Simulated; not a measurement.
`CN[SiH](C)F` + NH₃ → `CN[SiH](C)N` + H–F  (ligand exchange at the Si–F bond)

Isolated molecules relaxed with PBE0-D4/def2-TZVP; ΔE leaves out vibrations. CBS: MP2 limit from def2 TZ/QZ plus the TZ coupled-cluster correction, frozen cores. This one scheme is used for every species. Functionals use def2-TZVPP. B3LYP here is the variant with VWN-RPA as its local correlation; programs differ in this. One conformer a species, not always the lowest.

```
             level  ΔE (kcal/mol)  difference from CCSD(T)/CBS
            PBE-D4           22.6                         -0.3
           PBE0-D4           22.4                         -0.5
          B3LYP-D4           23.9                          1.0
               PBE           23.7                          0.8
             B3LYP           25.6                          2.7
SCS-MP2/def2-TZVPP           23.6                          0.7
   CCSD/def2-TZVPP           23.6                          0.7
CCSD(T)/def2-TZVPP           23.2                          0.3
     HF/def2-QZVPP           26.9                          4.0
      HF/CBS(def2)           27.0                          4.1
       CCSD(T)/CBS           22.9                            0
```

Largest T1 diagnostic among the species: 0.010.

The D4 term adds −1.7 kcal/mol with B3LYP and −1.0 kcal/mol with PBE0; it sums over pairs of atoms, weighted by their polarisabilities, and B3LYP, whose exchange is more repulsive, gets the larger term. In def2-TZVPP, CCSD(T) changes the Hartree–Fock value by −3.5 kcal/mol (the triples alone add −0.4 kcal/mol) and MP2 changes it by −4.2 kcal/mol.

CCSD(T)/CBS has its own doubt, a few kJ/mol and more with outer-core shells, so smaller differences from it don't rank the levels.

Wall times of runs on species here (2 to 15 atoms): PBE0-D4/def2-TZVPP single point (4 runs), 0.15 to 3.7 s each; B3LYP-D4/def2-TZVPP single point (4 runs), 0.25 to 6 s each; PBE0-D4/def2-TZVP relaxation (4 runs), 0.76 to 35 s each; CCSD(T)/def2-TZVPP single point (4 runs), 0.25 s to 14 min each. They ran on 2 to 4 threads of various AMD EPYC and Arm Neoverse processors (where recorded). Some hosts were shared, so the times are rough. The program was a development build.
